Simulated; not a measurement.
Results of a calculation; reference values are marked as such.
The antimony ion Sb4+, 47 electrons, occupied as [Kr] 4d10 5s1. Code: a radial shooting solver on a logarithmic mesh with Libxc functionals. Model: Dirac Kohn-Sham, BLYP, spin-unpolarised, spherical densities, finite nucleus; Fermi nuclear charge, rms radius 4.6802 fm.

Spin-orbit splittings of the eigenvalues, e(l+1/2) - e(l-1/2), with zeta = 2 splitting/(2l+1) and mean radii in bohr:

\begin{tabular}{lrrrrr}
shell & occ. & splitting (eV) & zeta (eV) & <r> j=l-1/2 & <r> j=l+1/2 \\ \hline
2p & 6 & 252.0 & 168.0 & 0.1032 & 0.1087 \\
3p & 6 & 46.48 & 30.99 & 0.3209 & 0.3322 \\
3d & 10 & 9.663 & 3.865 & 0.3033 & 0.3069 \\
4p & 6 & 8.654 & 5.769 & 0.8305 & 0.8594 \\
4d & 10 & 1.277 & 0.5108 & 1.006 & 1.018 \\
\end{tabular}

The calculation behind this needed 0.1 s of wall time on one thread (processor not recorded).
